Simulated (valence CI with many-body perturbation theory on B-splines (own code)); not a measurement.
Results of a calculation; reference values are marked as such.
## Level structure of Ra75+

Level of theory: valence CI with perturbative core correlation (CI+MBPT): three valence electrons over a frozen Dirac-Fock core [Ne], a basis of 11 s, 11 p, 10 d, 8 f, 5 g, 2 h functions for each j, with the one-electron correlation potential Σ1, the two-electron term Σ2, the three-electron term Σ3, Breit, model QED; selected CI, second order for the rest, scaled by the run's own slope (own B-spline code, finite nucleus).

The last digits are not significant, and no measured levels were compared; by estimate large intervals hold to a few tenths of a per cent, small ones and those within an open d or f shell to about a per cent.

Levels 136 to 156 of 156, with energies above the lowest level, (3s^2 3p1/2) J=1/2. "Leading %" is the weight of the configuration and term that name the level; weights of strongly mixed levels are sums over their largest components and can fall short, so below about 35 % the name and the second component can differ from the true leading terms, or belong to a minority configuration. In the jj column 3d3/2^4 stands for four electrons in 3d with j = 3/2.

```tsv
No.	Configuration	Term	J	E (eV)	Leading %	Leading jj	Second component
136	3d³	²D	5/2	4012.7	51	3d3/2^2 3d5/2 (99 %)	25 % 3d³ ²F
137	3d³	⁴F	7/2	4143.6	72	3d3/2 3d5/2^2 (100 %)	26 % 3d³ ²G
138	3d³	⁴F	9/2	4149.1	48	3d3/2 3d5/2^2 (100 %)	40 % 3d³ ²H
139	3d³	⁴P	3/2	4159.1	40	3d3/2 3d5/2^2 (100 %)	36 % 3d³ ²D
140	3d³	²H	11/2	4159.8	100	3d3/2 3d5/2^2 (100 %)	
141	3d³	⁴P	5/2	4163.2	45	3d3/2 3d5/2^2 (99 %)	35 % 3d³ ²D
142	3d³	²P	1/2	4163.4	56	3d3/2 3d5/2^2 (100 %)	44 % 3d³ ⁴P
143	3d³	²F	7/2	4175.0	75	3d3/2 3d5/2^2 (99 %)	23 % 3d³ ²G
144	3d³	²F	5/2	4177.0	47	3d3/2 3d5/2^2 (99 %)	38 % 3d³ ²D
145	3d³	²D	3/2	4207.2	84	3d3/2 3d5/2^2 (99 %)	12 % 3d³ ²P
146	3d³	²G	9/2	4331.2	47	3d5/2^3 (100 %)	42 % 3d³ ⁴F
147	3d³	²P	3/2	4352.4	45	3d5/2^3 (99 %)	36 % 3d³ ²D
148	3d³	²D	5/2	4366.3	57	3d5/2^3 (99 %)	21 % 3d³ ²F
149	3s²4s	²S	1/2	4678.7	99	3s^2 4s (99 %)	
150	3s²4p	²P°	1/2	4778.2	99	3s^2 4p1/2 (99 %)	
151	3s3p4s	⁴P°	1/2	4869.1	84	3s 3p1/2 4s (99 %)	15 % 3s3p4s ²P°
152	3s3p4s	⁴P°	3/2	4886.5	58	3s 3p1/2 4s (99 %)	41 % 3s3p4s ²P°
153	3s3p4s	²P°	1/2	4902.1	94	3s 3p1/2 4s (100 %)	5 % 3s3p4s ⁴P°
154	3s3p4p	⁴D	1/2	4961.1	71	3s 3p1/2 4p1/2 (100 %)	20 % 3s3p4p ²P
155	3s3p4p	⁴D	3/2	4978.9	39	3s 3p1/2 4p1/2 (100 %)	34 % 3s3p4p ²D
156	3s3p4p	⁴P	1/2	4999.6	45	3s 3p1/2 4p1/2 (100 %)	30 % 3s3p4p ²S
```

Cost: the run behind this needed 1.7 min of wall time on one thread of Arm Neoverse N1. The host was shared with other jobs.
